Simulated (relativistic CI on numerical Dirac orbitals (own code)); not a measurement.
# No56+: sensitivity of the levels to the model

Base calculation: Dirac-Coulomb-Breit CI, KLI orbitals optimised for each configuration, QED by a radiative potential, unscaled Slater integrals.

Configurations in the expansion (outside the closed core [Ar] 3d10): 4s2.4p6.4d10, 4s2.4p6.4d9.4f, 4s2.4p5.4d10.4f, 4s.4p6.4d10.4f, 4s2.4p6.4d9.5s, 4s2.4p6.4d9.5p, 4s2.4p6.4d9.5d, 4s2.4p5.4d10.5s, 4s2.4p6.4d9.5f, 4s2.4p5.4d10.5p, 4s2.4p6.4d9.5g, 4s2.4p6.4d9.6s, 4s2.4p5.4d10.5d, 4s.4p6.4d10.5s, 4s2.4p6.4d9.6p, 4s2.4p5.4d10.5f, 4s2.4p6.4d9.6d, 4p6.4d10.4f2, 4p6.4d9.4f3, 4p5.4d10.4f3, 4p6.4d9.4f2.5s, 4p6.4d9.4f2.5p, 4p6.4d9.4f2.5d. Double excitations out of closed p, d and f shells are left out; levels of such configurations are missing from the list, as are those of other unlisted configurations, and high levels can miss mixing partners. These lack a partner that the ground configuration has and come out too high: 4s2.4p5.4d10.5s, 4s2.4p6.4d9.5f, 4s2.4p5.4d10.5p, 4s2.4p6.4d9.5g, 4s2.4p6.4d9.6s.

Variants: (1) valence Slater integrals scaled by 0.9; (2) configuration mixing switched off; (3) Breit term removed. Shifts of the energy above 4s2.4p6.4d10 1S_0, in eV, for the lowest level and the first level of each name with at least 55 % of one term (blank where a level changes its place among those of its configuration and J or its character, or is not in the variant):

```
               Level     Base   Δ(1)   Δ(2)   Δ(3)
   4s2.4p6.4d10 1S_0     0.00   0.00   0.00   0.00
4s2.4p6.4d9.4f 3P°_0   327.46  +1.66  -0.33  +0.63
4s2.4p6.4d9.4f 3P°_1   333.23  +1.20  -0.33  +0.91
4s2.4p6.4d9.4f 3F°_3   344.57  -0.05  -0.28  +1.05
4s2.4p6.4d9.4f 3H°_6   363.62  +0.72  -0.34  +2.31
4s2.4p6.4d9.4f 3F°_4   371.87  -0.06  -0.27  +1.98
4s2.4p6.4d9.4f 3G°_5   374.65  -0.35  -0.34  +2.04
4s2.4p6.4d9.4f 3D°_1   389.46  -0.57  -0.31  +1.79
4s2.4p6.4d9.4f 3H°_4   429.63  +0.57  -0.34  +2.77
4s2.4p6.4d9.4f 3G°_3   441.46  -0.58  -0.33  +2.50
4s2.4p6.4d9.4f 1P°_1   482.77  -6.07  -0.21  +2.35
4s2.4p5.4d10.4f 3D_1   737.59  +1.06  +0.04  +3.41
4s2.4p5.4d10.4f 3D_2   746.05  +0.34  -0.07  +3.59
4s2.4p5.4d10.4f 3G_5   769.89  +0.51  -0.21  +4.69
4s2.4p5.4d10.4f 3F_4   780.40  -0.53  -0.25  +4.50
4s2.4p5.4d10.4f 1D_2   782.20  -0.82  -0.23  +4.32
 4s2.4p6.4d9.5s 3D_3  1002.67  +0.14  -0.02  -0.26
 4s2.4p6.4d9.5s 1D_2  1004.56  -0.05  -0.01  -0.28
 4s2.4p6.4d9.5s 3D_1  1095.99  +0.12  -0.01  +1.15
 4s2.4p6.4d9.5s 3D_2  1097.27  -0.02  -0.11  +1.21
4s2.4p6.4d9.5p 3F°_2  1189.76  +0.21  -0.07  -0.29
4s2.4p5.4d10.4f 3G_3  1239.65  +0.35  -0.11  +8.71
```

At this charge energies of transitions that change n are usually good to better than 1 %, and those within a shell (Δn = 0) to a few per cent.

Ionisation energy from the two ground configurations alone: base 3626.58 eV; Breit term removed 3629.29 eV. The NIST ASD value (theoretical) is 3627 eV.

LS names give the leading component of a level, which can be under half, so a name can repeat, a term be missing and a line seem to break the LS rules.

Timing: 4 timed runs behind this took 2.8 to 5.8 s of wall time each, on one thread of Arm Neoverse N1. The hosts were shared with other jobs, which can slow a run.
